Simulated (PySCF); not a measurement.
# Computed data sheet: Cu(CO)(SMe) (`C[S][Cu]<-[C-]#[O+]`)

Species: Cu(CO)(SMe), C2H3CuOS (singlet state).
Structure used (PBE0-D3(BJ)/def2-SVP), in Å, numbered top down from 1:
```xyz
8
C2H3CuOS angstrom
Cu     0.4295   -0.9563    0.9644
C      0.4259   -1.0211    2.7877
O      0.4100   -1.0275    3.9188
S      0.4514   -0.9236   -1.1741
C     -0.2810    0.7064   -1.5645
H     -1.2997    0.8109   -1.1644
H     -0.3355    0.7897   -2.6595
H      0.3376    1.5359   -1.1921
```

From PBE0-D3(BJ)/def2-SVP geometry optimisation, gas phase (PySCF):

```
Rotational constants A, B, C : 13.601, 1.177, 1.091 GHz
```

**wB97X-D/def2-SVPD ground state and vertical TDDFT (core frozen in the response) (PySCF)**

```
Dipole moment                                                     : 4.36 D
HOMO energy                                                       : -7.67 eV
LUMO energy                                                       : -0.83 eV
HOMO–LUMO gap                                                     : 6.84 eV
Lowest singlet excitation                                         : 2.93 eV (424 nm, f = 0.000)
Strongest line among the 15 lowest singlet transitions            : S2 at 3.45 eV (359 nm, f = 0.103)
Lowest triplet excitation (Tamm–Dancoff)                          : 2.88 eV
Static isotropic polarisability                                   : 76.7 au
Electronic spatial extent ⟨r²⟩ about the centre of nuclear charge : 983 bohr²
```

From B3LYP/pcSseg-1 (pcSseg-2 on Cu) ground state and GIAO shieldings, non-relativistic (PySCF):

```
13C chemical shifts (computed TMS as zero) by class : 172.1 (C2), 12.1 (C5) ppm
1H chemical shifts (computed TMS as zero) by class  : 2.07 (H6/H7/H8) ppm
```

Monoisotopic mass (most abundant isotopes): 137.9201 u.

The largest Löwdin shares of the HOMO are 0.73 on S4, 0.11 on C5 and 0.08 on Cu1. The dipole matches unit charges of opposite sign 0.91 Å apart (1 e·Å = 4.8032 D). The 15 singlets span 2.93 to 5.64 eV, and their oscillator strengths add up to 0.29. The polarisability is 11.37 Å³ as a volume (1 au = 0.148185 Å³), or 1.13 au for each of the 68 electrons. The largest Löwdin shares of the LUMO are 0.46 on C2, 0.28 on O3 and 0.22 on Cu1. With B = h/(8π²I), that is 505.379 GHz u Å² over I, the principal moments of inertia are 37.2, 429.3 and 463.2 u Å² (most abundant isotopes); the inertial defect Ic − Ia − Ib is -3.3 u Å² (zero for a rigid planar frame, negative otherwise). The principal polarisabilities are 56.2, 62.2 and 111.7 au; their mean is the isotropic value.

Geometry: PBE0-D3(BJ)/def2-SVP; no solvent or vibrations. NMR classes are plain means over equivalent atoms (diastereotopic ones count apart unless rotation or inversion swaps them), as if these changed places fast; in this geometry the members of some classes differ.

Wall times with 8 atoms in the input: B3LYP/pcSseg-1 Cu:pcSseg-2 NMR shielding, 44 s; TDDFT wB97X-D/def2-SVPD, 66 s; PBE0-D3(BJ)/def2-SVP geometry optimisation, 96 s. They ran on one thread of AMD EPYC. This isn't a like-for-like benchmark. The hosts were shared with other jobs, which can slow a run.
